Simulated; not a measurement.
Rn III, configuration [Hg] 6p3 7d1 (not the ground configuration).

Method: Dirac Kohn-Sham, PBE, spin-unpolarised, spherical densities, point nucleus; open shells fill j = l - 1/2 first; computed with a radial shooting solver on a logarithmic mesh with Libxc functionals.

Energy parts (eV):
part                       energy
total                  -642719.76
kinetic                 763009.29
electron-nucleus      -1636792.23
Hartree                 242588.07
exchange-correlation    -11524.89

Orbitals (lengths in bohr, moments of r in powers of bohr; <r^-3> diverges for s and p1/2; r(max) is where P^2 peaks):
| orbital | occ. | eigenvalue (eV) | r(max) | <r^-3> | <r> | <r^2> |
|---|---|---|---|---|---|---|
| 1s1/2 | 2 | -98481.74 | 0.009113 | - | 0.01503 | 0.0003148 |
| 2s1/2 | 2 | -17936.16 | 0.05362 | - | 0.06249 | 0.004692 |
| 2p1/2 | 2 | -17252.97 | 0.03889 | - | 0.05102 | 0.003277 |
| 2p3/2 | 4 | -14501.23 | 0.04708 | 27700 | 0.06045 | 0.004452 |
| 3s1/2 | 2 | -4417.563 | 0.1510 | - | 0.1625 | 0.03036 |
| 3p1/2 | 2 | -4108.757 | 0.1403 | - | 0.1532 | 0.02747 |
| 3p3/2 | 4 | -3486.347 | 0.1568 | 6674 | 0.1703 | 0.03371 |
| 3d3/2 | 4 | -2987.201 | 0.1212 | 1178 | 0.1475 | 0.02553 |
| 3d5/2 | 6 | -2856.958 | 0.1257 | 940.5 | 0.1526 | 0.02721 |
| 4s1/2 | 2 | -1072.766 | 0.3379 | - | 0.3564 | 0.1435 |
| 4p1/2 | 2 | -936.8443 | 0.3347 | - | 0.3563 | 0.1446 |
| 4p3/2 | 4 | -780.3945 | 0.3674 | 1689 | 0.3915 | 0.1742 |
| 4d3/2 | 4 | -561.0707 | 0.3569 | 274.6 | 0.3924 | 0.1776 |
| 4d5/2 | 6 | -531.9370 | 0.3666 | 213.7 | 0.4033 | 0.1875 |
| 4f5/2 | 6 | -245.6774 | 0.3187 | 49.66 | 0.4043 | 0.1937 |
| 4f7/2 | 8 | -238.6359 | 0.3230 | 46.84 | 0.4101 | 0.1991 |
| 5s1/2 | 2 | -226.6885 | 0.7206 | - | 0.7693 | 0.6623 |
| 5p1/2 | 2 | -177.4983 | 0.7490 | - | 0.8112 | 0.7400 |
| 5p3/2 | 4 | -144.7776 | 0.8227 | 350.1 | 0.8950 | 0.9006 |
| 5d3/2 | 4 | -74.3597 | 0.9201 | 42.85 | 1.053 | 1.266 |
| 5d5/2 | 6 | -69.9069 | 0.9467 | 32.76 | 1.086 | 1.348 |
| 6s1/2 | 2 | -45.7272 | 1.622 | - | 1.785 | 3.555 |
| 6p1/2 | 2 | -33.1508 | 1.811 | - | 2.026 | 4.598 |
| 6p3/2 | 1 | -28.4219 | 2.009 | 50.14 | 2.244 | 5.639 |
| 7d3/2 | 1 | -6.7949 | 6.820 | 1.031 | 6.921 | 53.13 |
| 7d5/2 | 0 | -6.6847 | 6.926 | 0.8408 | 7.005 | 54.50 |

The highest occupied level is 7d3/2 at -6.795 eV. The density falls to 0.001 e/bohr^3 at r = 3.74 bohr. Summed over all electrons, <r^2> = 101.1 bohr^2, which gives a Langevin (diamagnetic) susceptibility term of -80 x 10^-6 cm^3/mol.

Time and hardware: the run behind this took 0.34 s of wall time on one thread (processor not recorded).
